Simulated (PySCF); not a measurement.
## Does the structure fit the spectrum?

A compound C$_{10}$H$_{16}$ gives the data below (simulated from a calculation) and was assigned the structure `C1CC([C@]23CC[C@H](C2)C3)C1`.

$^{13}$C{$^{1}$H} NMR (computed): δ 61.7 (CH), 39.3 (CH, 2C), 35.0 (CH2, 2C), 23.4 (CH2), 19.2 (CH2), 16.1 (CH), 5.6 (CH2, 2C).

$^{1}$H NMR (600 MHz, computed): δ 2.11 (m, 2H), 2.05 (m, 2H), 2.01 (m, 1H), 2.00 (m, 1H), 1.67 (m, 2H), 1.60 (m, 1H), 1.57 (m, 1H), 0.95 (m, 1H), 0.49 (m, 2H), 0.02 (m, 2H), -0.02 (m, 1H).

Computed data (PySCF): GFN2-xTB geometry, shieldings: GIAO PBE0/pcSseg-1. Single conformer, no relativistic terms, fast rotation and ring inversion assumed for equivalent nuclei, gas phase.

Scale: $^{1}$H (σref 31.72) and $^{13}$C (σref 186.93) vs TMS (reference shieldings calculated alike).

Question: Compare with the shifts computed for the proposed structure, pairing carbons in order of shift.

Answer: Atom-mapped SMILES (the numbers label the heavy atoms): `[CH2:1]1[CH2:2][CH:3]([C@:4]23[CH2:5][CH2:6][C@H:7]([CH2:8]2)[CH2:9]3)[CH2:10]1` (H(Xn): hydrogen on atom n).

| atom | computed for proposal | given list | difference |
| --- | --- | --- | --- |
| C4 | 56.4 | 61.7 | -5.3 |
| C8 | 38.0 | 39.3 | -1.3 |
| C9 | 38.0 | 39.3 | -1.3 |
| C3 | 37.8 | 35.0 | +2.8 |
| C7 | 37.2 | 35.0 | +2.2 |
| C6 | 32.1 | 23.4 | +8.7 |
| C5 | 31.7 | 19.2 | +12.5 |
| C2 | 23.7 | 16.1 | +7.6 |
| C10 | 23.7 | 5.6 | +18.1 |
| C1 | 16.7 | 5.6 | +11.1 |

The rms difference is 8.9 ppm and the largest +18.1 ppm at C10 (sp3 CH2 in a ring). The proposal also would give 8 carbon signals, not 7. The carbon types in order of shift don't match either: C, CH2, CH2, CH, CH, CH2, CH2, CH2, CH2, CH2 for the proposal against CH, CH, CH, CH2, CH2, CH2, CH2, CH, CH2, CH2 in the data. The proposal doesn't fit.

Question: Which isomer fits?

Answer: SMILES C1CC[C@@H]2C[C@H]1[C@H]2C1CC1.

- Carbon types of the structure: 4 × CH, 6 × CH2, which accounts for all hydrogens.
- δC 61.7, 39.3: sp3 CH in a ring.
- δC 35.0, 23.4, 19.2: sp3 CH2 in a ring; a saturated carbon with 2 carbon neighbours and no heteroatom attached.
- δC 16.1, 5.6: three-membered-ring carbon; carbons of three-membered rings are unusually shielded.
- δH 0.95, 0.49, 0.02: hydrogen on a three-membered-ring carbon; cyclopropane-type protons are shielded by the ring.

Other isomers checked: C1C2CC3CC1CC(C2)C3 (rms 15.8 ppm); C=C[C@@H]1C[C@@H]2CCC[C@H]1C2 (rms 40.0 ppm).

This is the structure that produced the data.

Shifts are as computed. Against solution values, carbons near 30 ppm lie about +3 ppm off and those near 130 ppm about +5 ppm. Of 1211 compounds with measured shifts, 218 miss one by over three times the rms of a fit or turn the order of signals round; such compounds aren't used in these exercises. No couplings were computed; multiplicities are counted from neighbouring protons, with m where these are inequivalent, close in shift, in a saturated or five-membered ring or joined by F or P, and br s for small geminal =CH2 splittings.

Time and hardware: 4 timed runs behind this (PBE0/pcSseg-1 NMR shielding; inputs of 26 atoms) took 64 to 93 s of wall time each, on one thread (processor not recorded).
